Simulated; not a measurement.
Ta62+, 11 electrons, occupied as [He] 2s2 2p5 3s1 3d1 (not the ground configuration). Method: scalar-relativistic Kohn-Sham, LDA (Slater exchange, Perdew-Wang correlation), spin-unpolarised, spherical densities, finite nucleus; Fermi nuclear charge, rms radius 5.3507 fm; computed with a radial shooting solver on a logarithmic mesh with Libxc functionals.

Normalised radial functions P(r) = r R(r), r in bohr:

```
   r/bohr * 1s, o 2p, + 3d (the largest magnitude, 6.48, reaches the edge; | marks zero, & curves that meet)
0.0007654 &           *
0.0009499 &             *
 0.001179 &                *
 0.001463 &                   *
 0.001816 &                      *
 0.002254 +o                         *
 0.002775 +o                             *
 0.003444 +o                                  *
 0.004274 + o                                     *
 0.005305 + o                                          *
 0.006584 +  o                                             *
 0.008106 +    o                                              *
  0.01006 +     o                                                *
  0.01249 +        o                                             *
   0.0155 |+          o                                        *
  0.01923 |+             o                                 *
  0.02387 | +                 o                     *
  0.02939 |  +                    o        *
  0.03648 |   +                   *   o
  0.04527 |      +       *               o
  0.05618 |       * +                    o
  0.06973 |   *         +               o
  0.08654 |*                +      o
   0.1066 *                 o  +
   0.1322 *           o         +
   0.1641 *     o              +
   0.2037 * o              +
   0.2528 *o         +
   0.3138 &     +
   0.3863 & +
   0.4794 &+
    0.595 &
```

1s: eigenvalue -72871 eV, 0 radial nodes, <r> = 0.0187 bohr, 90 % of the charge inside 0.0339 bohr. 2p: eigenvalue -15353.7 eV, 0 radial nodes, <r> = 0.0689 bohr, 90 % of the charge inside 0.112 bohr. 3d: eigenvalue -6153.4 eV, 0 radial nodes, <r> = 0.159 bohr, 90 % of the charge inside 0.241 bohr.

Timing: the calculation behind this took 0.05 s of wall time on one thread (processor not recorded).
